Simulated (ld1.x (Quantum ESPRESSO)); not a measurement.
Pseudopotential generation for technetium (Tc): ultrasoft, PBE, scalar-relativistic.

ld1.x (Quantum ESPRESSO) 7.5 input, shortened:

```
&input
   title='Tc', zed=43., rel=1, dft='PBE', iswitch=3,
   config='[Kr] 4d5 5s1 5p0'
 /
 &inputp
   pseudotype=3, tm=.true., lloc=-1, rcloc=1.65,
   nlcc=.false.,
   which_augfun='PSQ', rmatch_augfun_nc=.true.
 /
6
4S  1  0   2.00   0.00  1.60  1.70  0.0
5S  2  0   1.00   0.00  1.60  1.70  0.0
4P  2  1   6.00   0.00  1.55  1.75  0.0
5P  3  1   0.00   0.00  1.55  1.75  0.0
4D  3  2   5.00   0.00  1.05  1.40  0.0
4D  3  2   0.00  -0.65  1.05  1.40  0.0
 &test
   configts(1)='4s2 4p6 4d5 5s1 5p0'
 /
```

All-electron outer shells of the reference configuration (PBE, scalar-relativistic, ld1.x):

```json
{"shell": "3d", "level (eV)": "-257.41", "outermost node (bohr)": "–", "outermost maximum (bohr)": "0.31"}
{"shell": "4s", "level (eV)": "-80.94", "outermost node (bohr)": "0.50", "outermost maximum (bohr)": "0.95"}
{"shell": "4p", "level (eV)": "-52.92", "outermost node (bohr)": "0.51", "outermost maximum (bohr)": "1.03"}
{"shell": "4d", "level (eV)": "-14.10", "outermost node (bohr)": "0.50", "outermost maximum (bohr)": "1.27"}
{"shell": "5s", "level (eV)": "-11.39", "outermost node (bohr)": "1.27", "outermost maximum (bohr)": "2.62"}
{"shell": "5p", "level (eV)": "-6.87", "outermost node (bohr)": "1.44", "outermost maximum (bohr)": "3.24"}
```

Q: Does this generation succeed?

A: No. ld1.x (Quantum ESPRESSO) 7.5 stopped with "compute_chi: n is too large": near the origin the numerical χ = (ε − T − V_loc)φ did not join its small-r series within 0.05 bohr.

Cost: the calculation behind this lasted 0.12 s of wall time on one thread (processor not recorded).
